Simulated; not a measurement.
`N=C[Te][SiH3]`, charge 0, multiplicity 1.

**Question.** Give a relaxed structure at PBE0-D4/def2-TZVP (the Gaussian-basis code of the program). (Best estimate.)

**Answer.** Computed: 
Cartesian coordinates in Å:
```
N 1.240 -1.492 -0.565
C 1.656 -0.740 0.347
Te 0.724 0.911 1.347
Si -1.333 0.883 -0.054
H 0.294 -1.292 -0.885
H 2.658 -0.901 0.750
H -1.838 -0.511 -0.166
H -2.325 1.734 0.646
H -1.076 1.407 -1.419
```
This is one stationary point; other conformers may exist.

Wall time of a run on this molecule (9 atoms): PBE0-D4/def2-TZVP relaxation, 52 s. It ran on 4 threads of Arm Neoverse V2. The host was shared, and the program was a development build.
